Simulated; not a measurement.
Results of a calculation; reference values are marked as such.
Q: All-electron atom: Cn in [Rn] 5f14 6d9 7s2 7d1 (a chosen configuration; the ground configuration is not known). Code: a radial shooting solver on a logarithmic mesh with Libxc functionals. Model: scalar-relativistic Kohn-Sham, SCAN, spin-polarised, spherical densities, finite nucleus; open shells are filled with parallel spins first (spin-orbit coupling, left out, can overturn this in heavy ions); meta-GGA in the generalised Kohn-Sham scheme; Fermi nuclear charge, rms radius 6.07 fm (estimated from 0.836 A^(1/3) + 0.57 fm). Some entries of the table are withheld. Estimate them.

orbital  occ.  eigenvalue (hartree)  <r^2> (bohr^2)  <1/r> (bohr^-1)
1s up       1             -7068.304       0.0001406            187.1
1s down     1             -7068.304       0.0001406            187.1
2s up       1             -1440.674        0.002042            44.21
2s down     1             -1440.673        0.002042            44.21
2p up       3             -1082.344        0.002130            31.39
2p down     3             -1082.343        0.002130            31.39
3s up       1             -386.7972         0.01330            15.74
3s down     1             -386.7967         0.01330            15.74
3p up       3             -291.0101         0.01600            12.29
3p down     3             -291.0094         0.01600            12.29
3d up       5             -232.6639         0.01370            11.04
3d down     5             -232.6628         0.01370            11.04
4s up       1             -110.8317         0.05945            6.867
4s down     1             -110.8299         0.05945            6.867
4p up       3             -79.80507         0.07526            5.589
4p down     3             -79.80383         0.07526            5.589
4d up       5             -57.51059         0.08135            4.993
4d down     5             -57.50904         0.08135            4.993
4f up       7             -36.85741         0.07367            4.627
4f down     7             -36.85577         0.07367            4.627
5s up       1             -28.81984          0.2303            3.240
5s down     1             -28.81491          0.2303            3.239
5p up       3             -18.55341          0.3079            2.656
5p down     3             -18.54968          0.3079            2.656
5d up       5             -10.42381          0.3952            2.272
5d down     5             -10.42046          0.3950            2.273
6s up       1              -5.27687          0.9670            1.467
6s down     1              -5.25508          0.9623            1.471
5f up       7              -2.99928          0.5845            1.831
5f down     7              -2.99410          0.5828            1.832
6p up       3              -2.57398           1.525            1.121
6p down     3              -2.53992           1.520            1.124
6d up       5              -0.59551           3.222           0.7712
7s up       1              -0.58285             (1)           0.5489
7s down     1              -0.57426             (2)           0.5447
6d down     4              -0.56933           3.272           0.7661
7d up       1              -0.02580           126.6           0.1119

A: 
(1) 7s up <r^2> (bohr^2): 6.049
(2) 7s down <r^2> (bohr^2): 6.077

Timing: the calculation behind this took 0.39 s of wall time on one thread (processor not recorded).
